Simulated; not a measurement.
The numbers below are computed, except where a source is named.
Species: the nobelium ion No96+. Configuration: [He] 2s2 2p2. Level of theory: scalar-relativistic Kohn-Sham, PBE, spin-polarised, spherical densities, finite nucleus; open shells are filled with parallel spins first (spin-orbit coupling, left out, can overturn this in heavy ions); Fermi nuclear charge, rms radius 5.9 fm (estimated from 0.836 A^(1/3) + 0.57 fm) (a radial shooting solver on a logarithmic mesh with Libxc functionals).

Normalised radial functions P(r) = r R(r), r in bohr:

```
   r/bohr * 2p down (the largest magnitude, 4.54, reaches the edge; | marks zero)
 0.001029 |*
 0.001133 |*
 0.001237 |*
 0.001362 |*
 0.001487 |*
 0.001637 | *
 0.001787 | *
 0.001967 | *
 0.002148 | *
 0.002365 |  *
 0.002582 |  *
 0.002842 |   *
 0.003104 |   *
 0.003417 |    *
 0.003761 |     *
 0.004107 |     *
 0.004521 |      *
 0.004936 |       *
 0.005434 |         *
 0.005934 |          *
 0.006531 |           *
 0.007132 |             *
 0.007851 |               *
 0.008573 |                 *
 0.009437 |                   *
  0.01031 |                     *
  0.01134 |                        *
  0.01239 |                           *
  0.01363 |                              *
  0.01489 |                                 *
  0.01639 |                                    *
   0.0179 |                                       *
   0.0197 |                                          *
  0.02151 |                                             *
  0.02368 |                                                *
  0.02607 |                                                  *
  0.02846 |                                                    *
  0.03133 |                                                     *
  0.03421 |                                                      *
  0.03766 |                                                      *
  0.04113 |                                                     *
  0.04527 |                                                   *
  0.04943 |                                                *
  0.05441 |                                            *
  0.05942 |                                        *
  0.06541 |                                   *
  0.07142 |                              *
  0.07862 |                         *
  0.08585 |                    *
   0.0945 |               *
   0.1032 |           *
   0.1136 |        *
    0.124 |     *
   0.1365 |   *
   0.1491 | *
   0.1641 |*
```

2p down (empty): eigenvalue -35063 eV, 0 radial nodes, <r> = 0.0453 bohr, 90 % of the charge inside 0.0740 bohr.

Timing: the calculation behind this took 0.08 s of wall time on one thread (processor not recorded).
